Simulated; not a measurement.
Relaxation path of MoF3Cl3 (start shape: pentagonal pyramidal, F at the apex). Calculation: B3LYP (VWN5)-D3(BJ)/def2-TZVP with def2 ECPs, restricted.

```xyz
7

Mo     0.0845     0.0614    -0.0657
F      0.0845     0.0614     2.0729
F      2.2023     0.0614    -0.3634
F      0.7389     2.0755    -0.3634
Cl    -1.9943     1.5717    -0.4268
Cl    -1.9943    -1.4489    -0.4268
Cl     0.8785    -2.3824    -0.4268
```
Charge 0, spin multiplicity 1.

Energy above the end point at the optimiser's evaluations (trial steps that it rejected included):

```
evaluation | kcal/mol
        1 | ############################## 132.67
        3 | ############# 55.83
        4 | ############ 51.25
        6 | ########## 46.22
        7 | ######### 39.79
        9 | ##### 23.23
       10 | ### 15.27
       12 | ## 10.27
       13 | ## 8.49
       15 |  1.90
       16 |  0.30
       18 |  0.00
```

Distances along the way (Å):

```csv
evaluation,Mo1–Cl7,Mo1–Cl5,Mo1–Cl6
1,2.59,2.59,2.59
4,2.38,2.38,2.37
7,2.37,2.37,2.38
11,2.29,2.29,2.30
14,2.28,2.28,2.28
18,2.27,2.27,2.27
```

Outcome: the intended bonds are there, in a shape that is octahedral, trans Cl/F, Cl/F, Cl/F; minimum (C3v). Another start of this set ends 1.19 kcal/mol lower at this level (octahedral, trans Cl/Cl, Cl/F, F/F; that end against this one: bond angles, sorted within each pair of elements, differing by up to 91°; C2v).
